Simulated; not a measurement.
Values are calculated unless marked as measured or tabulated.
All-electron atom: Pt I in [Xe] 4f14 5d9 7s1 (not the ground configuration). Code: a radial shooting solver on a logarithmic mesh with Libxc functionals. Model: scalar-relativistic Kohn-Sham, revPBE, spin-polarised, spherical densities, finite nucleus; open shells are filled with parallel spins first (spin-orbit coupling, left out, can overturn this in heavy ions); Fermi nuclear charge, rms radius 5.427 fm.

Unscreened Slater integrals over Kohn-Sham orbitals (cm^-1). They are taken over the spin-up orbitals.

| integral | value |
|---|---|
| F0(7s,7s) | 24508 |
| F0(7s,5d) | 31382 |
| G2(7s,5d) | 1182.2 |
| F0(7s,5p) | 31784 |
| G1(7s,5p) | 475.19 |
| F0(7s,4f) | 32182 |
| G3(7s,4f) | 195.13 |
| F0(5d,5d) | 121680 |
| F2(5d,5d) | 61853 |
| F4(5d,5d) | 40494 |
| F0(5d,5p) | 142210 |
| F2(5d,5p) | 68205 |
| G1(5d,5p) | 80796 |
| G3(5d,5p) | 49728 |
| F0(5d,4f) | 160140 |
| F2(5d,4f) | 35259 |
| F4(5d,4f) | 16118 |
| G1(5d,4f) | 11398 |
| G3(5d,4f) | 10633 |
| G5(5d,4f) | 8478.5 |
| F0(5p,5p) | 178560 |
| F2(5p,5p) | 96100 |
| F0(5p,4f) | 220290 |
| F2(5p,4f) | 68214 |
| G2(5p,4f) | 26376 |
| G4(5p,4f) | 22161 |
| F0(4f,4f) | 389330 |
| F2(4f,4f) | 192530 |
| F4(4f,4f) | 122420 |
| F6(4f,4f) | 88552 |

Derived for the open shells (J is the average intra-shell exchange parameter used in DFT+U). 5d: Racah B = F2/49 - 5 F4/441 = 803.2 cm^-1, C = 35 F4/441 = 3214 cm^-1, C/B = 4.00, F4/F2 = 0.655, J = (F2 + F4)/14 = 7311 cm^-1.

Cost: the calculation behind this needed 0.43 s of wall time on one thread (processor not recorded).
